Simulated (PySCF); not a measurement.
# $^{31}$P chemical shifts

One computed conformer, equivalent nuclei averaged, in vacuum, non-relativistic Hamiltonian. Geometry: GFN2-xTB; GIAO PBE0/pcSseg-1 shieldings; PySCF.

Shieldings were converted by a linear fit to measured shifts: $^{31}$P (scatter 18.1 ppm rms vs H3PO4, solution or neat liquid). A few per cent of atoms miss by over 2 rms, more outside the fitted compound classes.

Question: Give the $^{31}$P shifts of `C[P@H](=S)C1CCCCC1`, `CCP1(=S)CCCCC1`.

Answer: 
| compound | environment | δ (ppm) |
| --- | --- | --- |
| C[P@H](=S)C1CCCCC1 | phosphorus bonded to 2 C, S, H | 7.5 |
| CCP1(=S)CCCCC1 | phosphorus bonded to 3 C, S, in a 6-membered ring | 25.4 |

Question: Order these by $^{31}$P shift, lowest first.
A. Cc1oc([Si](C)(C)C)cp1
B. O=[P@@]1(C2CC2)C=C([SiH3])CC1
C. CC[P@@](C)(=O)n1cccc1
D. COC(=O)c1nccc([SiH3])p1
E. N#CCCP1CCOCC1

Answer: E (-47.0 ppm, phosphorus bonded to 3 C, in a 6-membered ring), C (20.5 ppm, phosphorus bonded to 2 C, N, O), B (42.6 ppm, phosphorus bonded to 3 C, O, in a 5-membered ring), A (101.2 ppm, phosphorus bonded to 2 C, in a 5-membered ring), D (253.7 ppm, phosphorus bonded to 2 C, in a 6-membered ring).

Time and hardware: 7 timed runs behind this (PBE0/pcSseg-1 NMR shielding; inputs of 19 to 24 atoms) took 54 s to 3.2 min of wall time each (median 2.6 min), on one thread of Arm Neoverse V1 (where recorded). Some hosts were shared with other jobs, which can slow a run.
